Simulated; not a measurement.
Reactions of CH₆BGa, SMILES `B[CH2][GaH2]`.

Calculated with an electronic-structure code (gas phase, PBE0-D4/def2-TZVP geometries, no zero-point term in ΔE). CBS: MP2 limit from def2 TZ/QZ plus the TZ coupled-cluster correction, frozen cores. This one scheme is used for every species. Functionals use def2-TZVPP. B3LYP here is the variant with VWN-RPA as its local correlation; programs differ in this. For Ga outer-core shells are correlated without core-valence functions, which leaves a few kJ/mol of doubt a bond. Scalar relativity is left out up to krypton. Each species was taken in one conformer, which may not be the lowest. Close contacts that the SMILES don't draw, and that count in the energies: Cl···B 2.37 Å in `BC(=O)CCl`; O···B 1.68 Å in `BCO`.

| reaction | CCSD(T)/CBS(def2) (kcal/mol) |
| --- | --- |
| `B[CH2][GaH2]` + `CCN` → `CC[NH][GaH2]` + `BC` | ? |
| `B[CH2][GaH2]` + `O=CCCl` → `BC(=O)CCl` + `[CH3][GaH2]` | 8.3 |
| `B[CH2][GaH2]` + `BCO` → `BCC(B)O` + `[GaH3]` | 17.2 |
| `B[CH2][GaH2]` + acetic acid → `BOC(C)=O` + `[CH3][GaH2]` | -16.7 |

(1) Fill in the missing values. (Estimate.)

Largest T1 diagnostic: 0.015, for `BOC(C)=O`.

Answers

(1) The calculation gave: `B[CH2][GaH2]` + `CCN` → `CC[NH][GaH2]` + `BC`: -8.5 kcal/mol.

Wall times of runs on species here (4 to 13 atoms): PBE0-D4/def2-TZVPP single point (12 runs), 0.75 to 6 s each; PBE0-D4/def2-TZVP vibrational analysis (11 runs), 14 s to 5.7 min each. They ran on 2 to 4 threads of various Arm Neoverse and Intel Xeon processors (where recorded). Some hosts were shared with other jobs. The program was a development build.
